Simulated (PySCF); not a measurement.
Two species compared at the same levels of theory.

First species: C₁₃H₁₂.
Atom-mapped SMILES: `[CH:1]#[C:2][C@@:3]1([CH3:4])[CH2:5][C@@:6]12[CH:7]=[CH:8][CH:9]=[C:10]2[C:11]#[C:12][CH3:13]` (hydrogens: H14 on C1; H15, H16, H17 on C4; H18, H19 on C5; H20 on C7; H21 on C8; H22 on C9; H23, H24, H25 on C13)

Geometry (PBE0-D3(BJ)/def2-SVP, Å), atoms numbered from 1 in this order:
```
atom  x, y, z in Å
C1    -2.8272    1.9770   -2.1457
C2    -2.0453    1.5049   -1.3491
C3    -1.1022    0.9985   -0.3775
C4    -0.0184    1.9889   -0.0124
C5    -1.6233    0.0284    0.6293
C6    -0.7668   -0.5188   -0.4917
C7    -1.3070   -1.3006   -1.6181
C8    -0.3801   -2.2136   -1.9958
C9     0.7825   -2.0982   -1.1376
C10    0.5858   -1.0952   -0.2289
C11    1.4358   -0.7530    0.8484
C12    2.1494   -0.4674    1.7932
C13    3.0111   -0.1286    2.9118
H14   -3.5182    2.3912   -2.8560
H15    0.6587    1.5775    0.7457
H16   -0.4792    2.9069    0.3822
H17    0.5737    2.2546   -0.9000
H18   -1.1482    0.0377    1.6141
H19   -2.6866   -0.2182    0.6143
H20   -2.2749   -1.1062   -2.0777
H21   -0.4787   -2.9256   -2.8160
H22    1.6706   -2.7289   -1.1834
H23    3.9935    0.2296    2.5646
H24    2.5655    0.6669    3.5297
H25    3.1846   -1.0007    3.5628
```

Second species: Ga(OEt2)H3, C4H13GaO.
Z-matrix (Å and degrees, PBE0-D3(BJ)/def2-SVP geometry), rows numbered from 1:
```
Ga
O   1  2.1186
C   2  1.4277  1  120.93
C   3  1.5111  2  112.87  1   -64.31
C   2  1.4240  1  119.82  3  -167.38
C   5  1.5115  2  113.67  1    92.79
H   3  1.1029  2  107.87  1   171.82
H   3  1.1008  2  106.04  1    56.67
H   4  1.0989  3  112.05  2   -62.59
H   4  1.0998  3  110.55  2    58.22
H   4  1.1006  3  109.55  2   177.16
H   5  1.1043  2  108.10  1  -142.85
H   5  1.0996  2  104.79  1   -28.47
H   6  1.1002  5  112.10  2    66.41
H   6  1.1005  5  109.56  2  -174.22
H   6  1.0999  5  110.60  2   -54.96
H   1  1.5810  2   96.23  3  -148.65
H   1  1.5835  2   99.99  3    91.88
H   1  1.5814  2   96.36  3   -27.92
```

Levels: PBE0/def2-SVPD for HOMO energy, LUMO energy, HOMO–LUMO gap and static isotropic polarisability; TDDFT PBE0/def2-SVPD for lowest singlet excitation; TDA PBE0/def2-SVPD for lowest triplet excitation (Tamm–Dancoff). Geometries: PBE0-D3(BJ)/def2-SVP. Each species is one conformer at its optimised geometry, gas phase, non-relativistic unless stated; the electronic structure was computed with PySCF and density fitting.

Values for the first species:

```
HOMO energy                              : -5.88 eV
LUMO energy                              : -1.31 eV
HOMO–LUMO gap                            : 4.57 eV
Lowest singlet excitation                : 3.95 eV
Lowest triplet excitation (Tamm–Dancoff) : 2.38 eV
Static isotropic polarisability          : 157.2 au
```

(1) Estimate the same properties for the second species, and the change in each.

Results:

(1) 
```tsv
property	first	second	second less first
HOMO energy	-5.88 eV	-7.38 eV	-1.50 eV
LUMO energy	-1.31 eV	0.27 eV	+1.58 eV
HOMO–LUMO gap	4.57 eV	7.65 eV	+3.08 eV
lowest singlet excitation	3.95 eV	6.39 eV	+2.44 eV
lowest triplet excitation (Tamm–Dancoff)	2.38 eV	5.95 eV	+3.57 eV
static isotropic polarisability	157.2 au	89.0 au	-68.2 au
```

On the first: S1 lies 0.62 eV below the HOMO–LUMO gap; its leading configuration is HOMO→LUMO, weight 0.97. The principal polarisabilities are 102.8, 156.1 and 212.7 au; their mean is the isotropic value.

On the second: S1 lies 1.26 eV below the HOMO–LUMO gap; its leading configuration is HOMO→LUMO, weight 0.66. No computed singlet falls in the visible range (750 to 380 nm, 1.65 to 3.26 eV); S1 lies 3.13 eV above its blue end. The calculation is non-relativistic and has no spin–orbit coupling, an omission that weighs most on gallium.

Run times: of two timed runs behind this (TDDFT PBE0/def2-SVPD; inputs of 19 to 25 atoms), the shorter took 2.9 min of wall time and the longer 3.2 min, on 1 to 2 threads of AMD EPYC or Intel Xeon at 2.5 GHz. The hosts were shared, so the times are rough.
